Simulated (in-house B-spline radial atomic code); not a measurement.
Response and correlation along the 72-electron series, closed shell [Xe] 4f14 (5d3/2)4; the second-order energy is extrapolated in partial waves. Computed with an all-electron radial atomic-structure program (B-spline basis): relativistic RPA and second-order many-body perturbation theory on Dirac-Hartree-Fock.

Closed in jj coupling only.

```json
{"ion": "U20+", "Z": "92", "dipole polarisability (bohr³)": "0.36422", "quadrupole polarisability (bohr⁵)": "0.29438", "ratio of RPA to uncoupled dipole": "0.83422", "second order correlation energy (Eh)": "-5.2466", "C6 of two such ions (Eh bohr⁶)": "0.6202"}
{"ion": "Np21+", "Z": "93", "dipole polarisability (bohr³)": "0.33241", "quadrupole polarisability (bohr⁵)": "0.25026", "ratio of RPA to uncoupled dipole": "0.8341", "second order correlation energy (Eh)": "-5.2582", "C6 of two such ions (Eh bohr⁶)": "0.53982"}
{"ion": "Pu22+", "Z": "94", "dipole polarisability (bohr³)": "?", "quadrupole polarisability (bohr⁵)": "?", "ratio of RPA to uncoupled dipole": "?", "second order correlation energy (Eh)": "?", "C6 of two such ions (Eh bohr⁶)": "?"}
{"ion": "Am23+", "Z": "95", "dipole polarisability (bohr³)": "0.27938", "quadrupole polarisability (bohr⁵)": "0.18364", "ratio of RPA to uncoupled dipole": "0.83419", "second order correlation energy (Eh)": "-5.2826", "C6 of two such ions (Eh bohr⁶)": "0.41431"}
{"ion": "Cm24+", "Z": "96", "dipole polarisability (bohr³)": "?", "quadrupole polarisability (bohr⁵)": "?", "ratio of RPA to uncoupled dipole": "?", "second order correlation energy (Eh)": "?", "C6 of two such ions (Eh bohr⁶)": "?"}
{"ion": "Bk25+", "Z": "97", "dipole polarisability (bohr³)": "0.23728", "quadrupole polarisability (bohr⁵)": "0.13718", "ratio of RPA to uncoupled dipole": "0.83461", "second order correlation energy (Eh)": "-5.3077", "C6 of two such ions (Eh bohr⁶)": "0.32293"}
{"ion": "Cf26+", "Z": "98", "dipole polarisability (bohr³)": "0.21942", "quadrupole polarisability (bohr⁵)": "0.11927", "ratio of RPA to uncoupled dipole": "0.83491", "second order correlation energy (Eh)": "-5.3211", "C6 of two such ions (Eh bohr⁶)": "0.28656"}
{"ion": "Es27+", "Z": "99", "dipole polarisability (bohr³)": "0.20333", "quadrupole polarisability (bohr⁵)": "0.10407", "ratio of RPA to uncoupled dipole": "0.83527", "second order correlation energy (Eh)": "-5.3345", "C6 of two such ions (Eh bohr⁶)": "0.2551"}
{"ion": "Fm28+", "Z": "100", "dipole polarisability (bohr³)": "?", "quadrupole polarisability (bohr⁵)": "?", "ratio of RPA to uncoupled dipole": "?", "second order correlation energy (Eh)": "?", "C6 of two such ions (Eh bohr⁶)": "?"}
{"ion": "Md29+", "Z": "101", "dipole polarisability (bohr³)": "0.17561", "quadrupole polarisability (bohr⁵)": "0.080045", "ratio of RPA to uncoupled dipole": "0.8361", "second order correlation energy (Eh)": "-5.362", "C6 of two such ions (Eh bohr⁶)": "0.20392"}
{"ion": "No30+", "Z": "102", "dipole polarisability (bohr³)": "0.16363", "quadrupole polarisability (bohr⁵)": "0.070524", "ratio of RPA to uncoupled dipole": "0.83657", "second order correlation energy (Eh)": "-5.3762", "C6 of two such ions (Eh bohr⁶)": "0.18306"}
```

(1) Fill in the row of Pu22+.

(2) Fill in the row of Cm24+.

(3) Fill in the row of Fm28+.

(4) How fast does the dipole polarisability fall along the series?

Answers

(1) dipole polarisability (bohr³): 0.30432; quadrupole polarisability (bohr⁵): 0.21386; ratio of RPA to uncoupled dipole: 0.8341; second order correlation energy (Eh): -5.2703; C6 of two such ions (Eh bohr⁶): 0.47193.

(2) dipole polarisability (bohr³): 0.25716; quadrupole polarisability (bohr⁵): 0.15839; ratio of RPA to uncoupled dipole: 0.83437; second order correlation energy (Eh): -5.2949; C6 of two such ions (Eh bohr⁶): 0.36512.

(3) dipole polarisability (bohr³): 0.18879; quadrupole polarisability (bohr⁵): 0.091126; ratio of RPA to uncoupled dipole: 0.83567; second order correlation energy (Eh): -5.3481; C6 of two such ions (Eh bohr⁶): 0.22776.

(4) From 0.3642 to 0.1636 bohr³; a fit of its logarithm against log Z from Z = 92 to 102 has slope -7.74.

Timing: 11 timed runs behind this took 12 to 32 s of wall time each (median 16 s), on one thread (processor not recorded).
